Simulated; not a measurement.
A set of 12 reactions (ligand exchange), with CCSD(T)/CBS values in kJ/mol:

```tsv
reaction	ΔE
`NB[SiH2]Cl` + NH₃ → `NBN` + `[SiH3]Cl`	-101.4
`[SiH3][O][GeH3]` + `CC(O)=S` → `CC(=S)[O][GeH3]` + `O[SiH3]`	38.0
`[AlH2][SiH2][SiH]1C[SiH2]1` + `O[SiH3]` → `[AlH2][SiH2]O[SiH3]` + `C1[SiH2][SiH2]1`	-49.4
`OC#CC[SiH3]` + `CN[SiH2]Cl` → `CN([SiH3])[SiH2]Cl` + `CC#CO`	-56.6
`[SiH3][SbH][SiH3]` + `[OH][Ga]([OH])[SH]` → `[OH][Ga]([SH])[O][SiH3]` + `[SiH3][SbH2]`	-56.4
`F[C@H]1O[C@H]1[SiH3]` + `OB[SiH3]` → `[SiH3]BO[SiH3]` + `FC1CO1`	-90.9
`O=CO[SiH2]CO` + `[AsH3]` → `OC[SiH2][AsH2]` + `O=CO`	53.3
`C[SiH](O)O[SiH2]O` + `O[SiH](O)O` → `O[SiH2]O[SiH](O)O` + `C[SiH](O)O`	-0.8
`C[SiH](O)[SbH2]` + HBr → `C[SiH](O)Br` + `[SbH3]`	-80.5
`O[SiH]([SiH3])CCl` + `[OH][AlH2]` → `O[SiH]([SiH3])[O][AlH2]` + `CCl`	-128.4
`CC(C)[NH][AlH][Cl]` + CH₃OH → `C[O][AlH][Cl]` + `CC(C)N`	-42.3
`C=CB(F)F` + H–F → `FB(F)F` + `C=C`	-111.1
```

Computed with an electronic-structure code on PBE0-D4/def2-TZVP structures; ΔE is electronic, products minus reactants. CCSD(T)/CBS adds triple-zeta CCSD(T) − MP2 to the extrapolated MP2 energy (def2 sets, frozen cores). This one scheme is used for every species. DFT in def2-TZVPP. B3LYP here is the variant with VWN-RPA as its local correlation; programs differ in this. def2 core potentials past Kr. For As, Br, Ga, Ge, Sb outer-core shells are correlated without core-valence functions, which leaves a few kJ/mol of doubt a bond. Scalar relativity is left out up to krypton. One conformer a species, not always the lowest. Close contacts that the SMILES don't draw, and that count in the energies: H···Al 1.99 Å in `[AlH2][SiH2][SiH]1C[SiH2]1`.

Question: Give the mean, mean absolute and largest difference (level minus CCSD(T)/CBS, kJ/mol) for: PBE-D4, r2SCAN-D4, PBE0-D4, ωB97X-V, ωB97M-V, PBE, r2SCAN, B3LYP, CCSD(T)/def2-TZVPP, HF/def2-QZVPP, SCS-MP2/def2-QZVPP, HF/CBS(def2), MP2/CBS(def2), CCSD/CBS(def2). (An estimate is asked.)

Answer: the program gave:
```tsv
level	mean	mean absolute	largest
PBE-D4	7.3	10.5	29.5
r2SCAN-D4	0.3	3.6	10.6
PBE0-D4	4.1	6.4	20.4
ωB97X-V	-1.2	3.0	-6.5
ωB97M-V	-1.2	3.1	-6.8
PBE	5.9	8.9	20.9
r2SCAN	-0.1	3.9	8.6
B3LYP	-4.5	6.8	-22.8
CCSD(T)/def2-TZVPP	-1.1	1.8	-6.7
HF/def2-QZVPP	-16.3	22.3	-67.3
SCS-MP2/def2-QZVPP	-4.1	5.4	-16.9
HF/CBS(def2)	-16.4	22.5	-67.7
MP2/CBS(def2)	-0.6	1.7	-6.0
CCSD/CBS(def2)	-2.3	3.1	-11.0
```

The largest T1 diagnostic in the set is 0.017, for `CC(O)=S` (customary mark 0.02).

CCSD(T)/CBS is a level of theory with its own doubt, and the functionals carry their triple-zeta basis error, so these figures describe this set and don't rank the functionals.

Wall-clock times of runs on species here (2 to 15 atoms): PBE-D4/def2-TZVPP single point (47 runs), 0.2 to 23 s each on 2 to 4 threads, plus one NVIDIA H100 GPU for 3 of the runs; B97M-V/def2-TZVPP single point (37 runs), 0.45 to 75 s each on 2 to 4 threads; CCSD(T)/def2-QZVPP single point (14 runs), 0.75 s to 8 min each on 2 to 4 threads, plus one NVIDIA H100 GPU for 3 of the runs; PBE0-D4/def2-TZVP vibrational analysis (37 runs), 1.2 s to 4.2 min each on 2 to 4 threads. They ran on various AMD EPYC, Arm Neoverse and Intel Xeon processors (where recorded). Some hosts and some GPUs were shared, so the times are rough. The program was a development build.
